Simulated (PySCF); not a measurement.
Isomers of C4H4F2O3.

All values: PBE0/pcSseg-1 (PySCF) at GFN2-xTB geometries, gas phase, one conformer each.

**Question.** Rank by the highest Hirshfeld charge on any atom, highest value first.
A. `[O:1]=[C:2]1[CH2:3][C@@H:4]([O:5][CH:6]([F:7])[F:8])[O:9]1` with C3–C4–O5–C6 168°, C4–O5–C6–F7 70°
B. `[O:1]=[C:2]1[O:3][CH2:4][CH2:5][C:6]([F:7])([F:8])[O:9]1` with O1–C2–O3–C4 178°, C2–O3–C4–C5 35°, O3–C4–C5–C6 -56°, C4–C5–C6–F7 172°
C. `[CH2:1]=[C:2]([O:3][CH:4]([F:5])[F:6])[C:7](=[O:8])[OH:9]` with C1–C2–O3–C4 -157°, C2–O3–C4–F5 165°, C1–C2–C7–O8 -159°, C2–C7–O9–H -179°

**Answer.** B (+0.267 e), A (+0.213 e), C (+0.203 e).

**Question.** Rank by HOMO–LUMO gap, highest first.
A. `[CH2:1]=[C:2]([O:3][CH:4]([F:5])[F:6])[C:7](=[O:8])[OH:9]` with C1–C2–O3–C4 -157°, C2–O3–C4–F5 165°, C1–C2–C7–O8 -159°, C2–C7–O9–H -179°
B. `[O:1]=[C:2]1[O:3][CH2:4][CH2:5][C:6]([F:7])([F:8])[O:9]1` with O1–C2–O3–C4 178°, C2–O3–C4–C5 35°, O3–C4–C5–C6 -56°, C4–C5–C6–F7 172°
C. `[O:1]=[C:2]1[O:3][CH2:4][C@H:5]([CH:6]([F:7])[F:8])[O:9]1` with C4–C5–C6–F7 78°
D. `[O:1]=[C:2]1[CH2:3][C@@H:4]([O:5][CH:6]([F:7])[F:8])[O:9]1` with C3–C4–O5–C6 168°, C4–O5–C6–F7 70°
E. `C[C@@H]1OC(=O)OC1(F)F`

**Answer.** E (9.84 eV), C (9.70 eV), B (9.50 eV), D (8.44 eV), A (6.22 eV).

**Question.** Rank by dipole moment, lowest first.
A. `[CH2:1]=[C:2]([O:3][CH:4]([F:5])[F:6])[C:7](=[O:8])[OH:9]` with C1–C2–O3–C4 -157°, C2–O3–C4–F5 165°, C1–C2–C7–O8 -159°, C2–C7–O9–H -179°
B. `[O:1]=[C:2]1[CH2:3][C@@H:4]([O:5][CH:6]([F:7])[F:8])[O:9]1` with C3–C4–O5–C6 168°, C4–O5–C6–F7 70°
C. `[O:1]=[C:2]1[O:3][CH2:4][CH2:5][C:6]([F:7])([F:8])[O:9]1` with O1–C2–O3–C4 178°, C2–O3–C4–C5 35°, O3–C4–C5–C6 -56°, C4–C5–C6–F7 172°
D. `C[C@@H]1OC(=O)OC1(F)F`

**Answer.** B (2.22 D), A (3.22 D), D (4.15 D), C (5.31 D).

All values together:

| SMILES | μ (D) | HOMO (eV) | LUMO (eV) | lowest IAO charge (e) | highest IAO charge (e) | lowest Hirshfeld charge (e) | highest Hirshfeld charge (e) |
| --- | --- | --- | --- | --- | --- | --- | --- |
| O=C1OC[C@H](C(F)F)O1 | 4.29 | -9.00 | 0.70 | -0.435 (O) | +0.665 (C) | -0.268 (O) | +0.258 (C) |
| C=C(OC(F)F)C(=O)O | 3.22 | -7.95 | -1.73 | -0.468 (O) | +0.606 (C) | -0.250 (O) | +0.203 (C) |
| C[C@@H]1OC(=O)OC1(F)F | 4.15 | -9.48 | 0.36 | -0.433 (C) | +0.705 (C) | -0.248 (O) | +0.268 (C) |
| O=C1OCCC(F)(F)O1 | 5.31 | -9.10 | 0.40 | -0.428 (O) | +0.724 (C) | -0.263 (O) | +0.267 (C) |
| O=C1C[C@@H](OC(F)F)O1 | 2.22 | -8.74 | -0.30 | -0.390 (O) | +0.609 (C) | -0.237 (O) | +0.213 (C) |

Conformers: `[O:1]=[C:2]1[O:3][CH2:4][C@H:5]([CH:6]([F:7])[F:8])[O:9]1` with C4–C5–C6–F7 78°; `[CH2:1]=[C:2]([O:3][CH:4]([F:5])[F:6])[C:7](=[O:8])[OH:9]` with C1–C2–O3–C4 -157°, C2–O3–C4–F5 165°, C1–C2–C7–O8 -159°, C2–C7–O9–H -179°; `[O:1]=[C:2]1[O:3][CH2:4][CH2:5][C:6]([F:7])([F:8])[O:9]1` with O1–C2–O3–C4 178°, C2–O3–C4–C5 35°, O3–C4–C5–C6 -56°, C4–C5–C6–F7 172°; `[O:1]=[C:2]1[CH2:3][C@@H:4]([O:5][CH:6]([F:7])[F:8])[O:9]1` with C3–C4–O5–C6 168°, C4–O5–C6–F7 70°.

Timing: 5 timed runs behind this (PBE0/pcSseg-1 NMR shielding; inputs of 13 atoms) took 22 to 56 s of wall time each (median 25 s), on one thread of Arm Neoverse V1 or Intel Xeon Platinum 8488C (where recorded). Some hosts were shared with other jobs, which can slow a run.
